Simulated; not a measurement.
Values are calculated unless marked as measured or tabulated.
Trend from Ac3+ to Lr3+: ionisation energy by Delta-SCF between NIST ground configurations, and size. Code: a radial shooting solver on a logarithmic mesh with Libxc functionals. Model: Dirac Kohn-Sham, LDA (Slater exchange, Perdew-Wang correlation), spin-unpolarised, spherical densities, point nucleus; open shells fill j = l - 1/2 first.

species,configuration,configuration of the ion,IE (eV),NIST (eV),kind,-e(HOMO) (eV),outermost,<r> outermost (bohr)
Ac3+,[Rn],[Hg] 6p5,44.987,45,semi-emp.,39.527 (6p3/2),6p3/2,1.98
Th3+,[Rn] 5f1,[Rn],29.655,28.65,exp.,23.066 (5f5/2),6p3/2,1.93
Pa3+,[Rn] 5f2,[Rn] 5f1,31.404,30.9,semi-emp.,24.638 (5f5/2),6p3/2,1.89
U3+,[Rn] 5f3,[Rn] 5f2,33.029,37,exp.,26.085 (5f5/2),6p3/2,1.85
Np3+,[Rn] 5f4,[Rn] 5f3,34.555,33.8,semi-emp.,27.436 (5f5/2),6p3/2,1.81
Pu3+,[Rn] 5f5,[Rn] 5f4,35.999,35.0,semi-emp.,28.707 (5f5/2),6p3/2,1.78
Am3+,[Rn] 5f6,[Rn] 5f5,37.372,36.8,semi-emp.,29.913 (5f5/2),6p3/2,1.75
Cm3+,[Rn] 5f7,[Rn] 5f6,37.270,37.7,semi-emp.,29.755 (5f7/2),6p3/2,1.72
Bk3+,[Rn] 5f8,[Rn] 5f7,38.486,36.0,semi-emp.,30.813 (5f7/2),6p3/2,1.69
Cf3+,[Rn] 5f9,[Rn] 5f8,39.650,37.7,semi-emp.,31.822 (5f7/2),6p3/2,1.67
Es3+,[Rn] 5f10,[Rn] 5f9,40.767,38.8,semi-emp.,32.787 (5f7/2),6p3/2,1.64
Fm3+,[Rn] 5f11,[Rn] 5f10,41.840,39.3,semi-emp.,33.711 (5f7/2),6p3/2,1.62
Md3+,[Rn] 5f12,[Rn] 5f11,42.871,40.0,semi-emp.,34.597 (5f7/2),6p3/2,1.60
No3+,[Rn] 5f13,[Rn] 5f12,43.863,41.5,semi-emp.,35.446 (5f7/2),6p3/2,1.58
Lr3+,[Rn] 5f14,[Rn] 5f13,44.818,43.6,semi-emp.,36.262 (5f7/2),6p3/2,1.56

Reference values: NIST Atomic Spectra Database (exp. = measured, semi-emp. = semi-empirical, theory = theoretical value adopted there). Spin polarisation and multiplet splitting are left out, so open shells lie too high by an amount that depends on their filling.

Beside tabulated values, note that spin-unpolarised runs miss the spin-polarisation part of the exchange energy of open shells.

Cost: 30 timed runs behind this took 0.25 to 0.3 s of wall time each (median 0.28 s), on one thread (processor not recorded).
